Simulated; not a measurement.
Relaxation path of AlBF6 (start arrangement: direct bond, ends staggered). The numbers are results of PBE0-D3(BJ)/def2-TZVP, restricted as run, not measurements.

```xyz
8

Al     0.0000     0.0000    -0.9775
B      0.0000     0.0000     1.0725
F      1.6727     0.0000    -1.5863
F     -0.8363     1.4486    -1.5863
F     -0.8363    -1.4486    -1.5863
F      0.6625     1.1475     1.5547
F     -1.3250     0.0000     1.5547
F      0.6625    -1.1475     1.5547
```
Charge 0, spin multiplicity 1.

Energy above the end point at the optimiser's evaluations (trial steps that it rejected included):

```
evaluation | kcal/mol
        1 | ############################## 136.77
        9 |  1.00
       17 |  0.41
       26 |  0.12
       34 |  0.05
       42 |  0.04
       50 |  0.02
       58 |  0.02
       66 |  0.01
       75 |  0.01
       83 |  0.00
       91 |  0.00
```

Distances along the way (Å):

```csv
evaluation,F4–F6,Al1–B2
1,3.49,2.05
19,6.03,5.90
37,8.56,8.70
55,9.59,9.79
73,9.53,9.94
91,9.46,9.96
```

Outcome: it ends as separated AlF3 + BF3 (closest contact F4···F6 9.5 Å), SMILES FB(F)F.[F][Al]([F])[F]; no bound minimum reached, the pieces drift apart (Cs). Distances between the pieces and their soft modes are only loosely converged. Another start of this set ends 19.1 kcal/mol lower at this level (three-dimensional, 8 bonds (1 Al with 4 neighbours, 1 B with 4 neighbours, 4 F with 1 neighbour, 2 F with 2 neighbours); C2v).
